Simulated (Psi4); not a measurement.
**MP2, SCS-MP2 and SOS-MP2 from spin components**

System: C$_{2}$H$_{7}$S, charge +1, singlet, geometry from GFN2-xTB. Level: MP2/3-21G (Psi4). Sums are taken with unrounded values, so a last digit can differ.

The Psi4 input:
```
memory 2 GB

molecule mol {
1 1
  C     1.531457    0.735647    0.106944
  C     0.027265    0.874685    0.068504
  S    -0.755234   -0.796382   -0.180043
  H    -1.991463   -0.508231    0.287499
  H    -0.370689    1.302383    0.986668
  H    -0.294463    1.465952   -0.788790
  H     1.968231    1.729639    0.178587
  H     1.863361    0.162843    0.969476
  H     1.914475    0.270997   -0.798133
  H    -0.358047   -1.343460    0.992691
}

set basis 3-21g
set reference rhf

energy('mp2')
print_variables()
```

It gave an SCF energy of -474.627477 Eh, a same-spin correlation energy of -0.049027 Eh and an opposite-spin one of -0.206081 Eh.

Task: Work out the MP2, SCS-MP2 (6/5 and 1/3) and SOS-MP2 (1.3 and 0) correlation and total energies.

Result: MP2: -0.206081 + (-0.049027) = -0.255108 Eh, total -474.882584 Eh, as the program printed. SCS-MP2: 1.2 × (-0.206081) + (-0.049027)/3 = -0.263639 Eh, total -474.891116 Eh. SOS-MP2: 1.3 × (-0.206081) = -0.267905 Eh, total -474.895382 Eh. Opposite spins carry 81 % of the MP2 correlation; same-spin pairs are already kept apart by exchange.
